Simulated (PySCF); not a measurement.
CH, charge +1, singlet, at a GFN2-xTB geometry (a state made from the parent by changing its charge). Base run: CASSCF(4,3)/6-31G* run with PySCF.

PySCF was given this input:
```python
from pyscf import gto, scf, mcscf
import numpy

mol = gto.M(
    atom='''
C    -0.000000   -0.000000   -0.171477
H     0.000000    0.000000    1.028862
''',
    basis='6-31g*',
    charge=1,
    spin=0,
    verbose=4,
)

mf = scf.RHF(mol)
mf.kernel()
mc = mcscf.CASSCF(mf, 3, 4)
mc.fix_spin_(ss=0.0)
mc.kernel()
occ = numpy.linalg.eigvalsh(mc.fcisolver.make_rdm1(mc.ci, mc.ncas, mc.nelecas))[::-1]
ss = mc.fcisolver.spin_square(mc.ci, mc.ncas, mc.nelecas)[0]
print('natural occupations', occ.round(4), ' <S^2>', round(ss, 4))
```

The base run was repeated with changes; each row names its change, and settings that it needs were set with it.

| change | ΔE vs base (kcal/mol) | natural occupations | <S^2> of the state |
|---|---|---|---|
| base | 0.000 | 2.00 1.92 0.08 | 0.00 |
| active space = 4 electrons, 5 orbitals | -26.62 | 1.97 1.87 0.06 0.06 0.03 | 0.00 |
| solver = newton | 0.000 | 2.00 1.92 0.08 | 0.00 |
| orbitals = fixed (CASCI) | ? | 2.00 1.96 0.04 | 0.00 |
| start = MP2 natural orbitals | 0.000 | 2.00 1.92 0.08 | 0.00 |
| active space = 6 electrons, 7 orbitals | ? | ? | 0.00 |
| active space = 6 electrons, 5 orbitals | -13.31 | 2.00 2.00 1.87 0.06 0.06 | 0.00 |
| active space = 6 electrons, 4 orbitals | -0.009 | 2.00 2.00 1.92 0.08 | 0.00 |
| orbitals = fixed (CASCI); correction = SC-NEVPT2 | ? | 2.00 1.96 0.04 | 0.00 |
| correction = SC-NEVPT2 | -26.57 | 2.00 1.92 0.08 | 0.00 |
| active space = 4 electrons, 4 orbitals | -13.29 | 2.00 1.87 0.06 0.06 | 0.00 |

Q: Fill in the missing entries.

A: 
- orbitals = fixed (CASCI), ΔE vs base (kcal/mol): 6.70
- active space = 6 electrons, 7 orbitals, ΔE vs base (kcal/mol): -31.00
- active space = 6 electrons, 7 orbitals, natural occupations: 2.00 1.97 1.88 0.06 0.06 0.03 0.00
- orbitals = fixed (CASCI); correction = SC-NEVPT2, ΔE vs base (kcal/mol): -25.71

Active orbitals are taken around the Fermi level unless the row says otherwise; CASSCF can end in different local minima, and two programs can end on different orbitals. State-averaged rows give the lowest state.
